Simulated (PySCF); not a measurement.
Start geometry of Hf(C5H4CCH)Cl3 (`C#C[c-]12->[Hf+]345([Cl])([Cl])([Cl])<-[cH]([cH]->3[cH]->41)[cH]->52`) from GFN2-xTB (Å):
```
atom  x, y, z in Å
Hf1   -0.158    0.397   -1.399
C2     0.256   -0.581    0.661
C3     0.831   -1.846    0.642
C4     1.513   -2.913    0.715
C5    -1.143   -0.335    0.645
C6    -1.333    1.100    0.701
C7    -0.018    1.700    0.717
C8     0.987    0.712    0.679
H9     1.867   -3.847    0.798
H10   -1.908   -1.078    0.819
H11   -2.294    1.582    0.869
H12    0.154    2.765    0.881
H13    1.921    0.864    0.792
Cl14   1.717    0.469   -2.475
Cl15  -1.220    2.175   -2.489
Cl16  -1.207   -1.198   -2.492
```

**Question.** What comes out of this run: PBE0-D3(BJ)/def2-SVP geometry optimisation, gas phase, def2 core potentials past Kr in PySCF?

**Answer.** 
```
atom  x, y, z in Å
Hf1   -0.1472    0.4765   -1.4643
C2     0.2332   -0.5661    0.7771
C3     0.8635   -1.8402    0.7897
C4     1.3970   -2.9289    0.7954
C5    -1.1700   -0.3219    0.6717
C6    -1.3677    1.0748    0.6374
C7    -0.0988    1.7056    0.7176
C8     0.8888    0.7012    0.8044
H9     1.8708   -3.8935    0.7961
H10   -1.9370   -1.0922    0.6160
H11   -2.3269    1.5824    0.5420
H12    0.0814    2.7799    0.6932
H13    1.9657    0.8479    0.8676
Cl14   2.0729    0.4831   -2.2456
Cl15  -1.1699    2.3371   -2.4731
Cl16  -1.1902   -1.3796   -2.4588
```

The energy falls by 47.4 kcal/mol over 10 energy and gradient evaluations, the largest force component goes from 0.1718 to 4.2e-04 Eh/bohr, and the atoms move by 0.146 Å rms after alignment. The bond that changes most is Hf1–Cl14 (ends: hafnium bonded to 5 C and 3 Cl; chlorine bonded to Hf), which lengthens by 0.190 Å. Bonds longer at the end by more than 0.005 Å: 12 of 20; shorter: 4. Among the angles that change most is Hf1–C6–H11, from 131.9° to 117.9°. Among the dihedrals that turn most is H10–C5–C6–Hf1, from -130° to -113°. Rotational constants go from 814.7, 561.0, 502.7 to 747.9, 515.7, 483.2 MHz. The orientation of the end geometry is arbitrary; only internal coordinates are fixed.

The run used 209 basis functions and 77 SCF cycles in all. On AMD EPYC, one thread, shared host with 64 logical CPUs at a one-minute load of 60, this took 8.7 min wall and 1.2 GiB of memory at its peak.

Stationary, but not proved a minimum.
